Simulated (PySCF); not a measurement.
## Distorted geometries of [Gd(HCOO)]2+

[Gd(HCOO)]2+ (singlet in the valence; each metal's 4f electrons, 7 of them, lie in its core potential, out of spins and levels). PySCF 2.14.0, RKS r2SCAN, Gd lcecp-1-SVP with ECP53, O def2-SVP, C def2-SVP, H def2-SVP; non-relativistic Hamiltonian with scalar-relativistic core potentials where named; density fitting; no spin-orbit coupling. Relaxed geometry:

```xyz
5

Gd    0.0000    0.0000   -0.2809
O     1.0900    0.0000    1.5789
O    -1.0900    0.0000    1.5789
C     0.0000    0.0000    2.2656
H     0.0000    0.0000    3.3737
```

Problem. Order these distorted geometries by energy above the relaxed one, lowest first.
A.
```xyz
5

Gd    0.0603    0.0769   -0.4472
O     0.9851   -0.0020    1.5969
O    -1.0841    0.1023    1.6278
C     0.0728   -0.2502    2.2041
H    -0.0341    0.0731    3.5346
```
B.
```xyz
5

Gd   -0.1682   -0.0257   -0.3676
O     1.1305    0.0092    1.8429
O    -1.0717   -0.0293    1.2441
C     0.0664    0.0304    2.2476
H     0.0430    0.0154    3.5491
```
C.
```xyz
5

Gd   -0.1732   -0.0563   -0.3593
O     1.0474   -0.0754    1.4592
O    -0.8967   -0.0870    1.7151
C     0.0054    0.0077    2.3228
H     0.0171    0.2111    3.3782
```

Solution. B (2.00 eV), C (2.05 eV), A (2.90 eV).

Problem. Which forces (eV/Å) act in the one that lies 2.90 eV up?

Solution. 
```
Gd   -1.13   0.22   2.36
O    12.79   0.76  -7.72
O     0.48  -1.94  -2.13
C   -12.76   3.25  10.85
H     0.62  -2.29  -3.35
```
Forces carry noise of the integration grid, about 0.01 to 0.03 eV/Å.

No frequency check is given that shows the relaxed geometry to be a minimum. An lcecp potential fixes the number of 4f electrons, so in runs with it no electron can move into or out of that shell.

Time and hardware: 4 timed runs behind this (inputs of 5 atoms) took 3.8 to 23 s of wall time each, on 2 threads of Arm Neoverse V1. The hosts were shared with other jobs, which can slow a run.
